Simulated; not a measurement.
Spin polarisation of the 6p5 shell in neutral astatine. Start: [Hg] 6p(up 2.5, down 2.5); electrons of 6p are moved from spin down to spin up, other shells keep equal spins. Calculated with a radial shooting solver on a logarithmic mesh with Libxc functionals: scalar-relativistic Kohn-Sham, PBEsol, spin-polarised, spherical densities, point nucleus.

| moment (Bohr magnetons) | E - E(0) (eV) | e(6p up) (eV) | e(6p down) (eV) | 6s down minus up (eV) | 5d down minus up (eV) | 5p down minus up (eV) |
|---|---|---|---|---|---|---|
| 0 | 0.000 | -6.693 | -6.693 | 0.000 | 0.000 | 0.000 |
| 0.25 | -0.009 | -6.762 | -6.621 | 0.126 | 0.027 | 0.012 |
| 0.5 | -0.035 | -6.829 | -6.546 | 0.252 | 0.054 | 0.024 |
| 0.75 | -0.080 | -6.892 | -6.467 | 0.378 | 0.082 | 0.037 |
| 1 | -0.142 | -6.953 | -6.386 | 0.505 | 0.109 | 0.049 |

At moment 1 the spin-polarisation energy is -0.142 eV and the 6p exchange splitting 0.568 eV, that is 0.568 eV per Bohr magneton; E = -I m^2/4 would give I = 0.567 eV.

Run times: 5 timed runs behind this needed 0.35 s of wall time each, on one thread (processor not recorded).
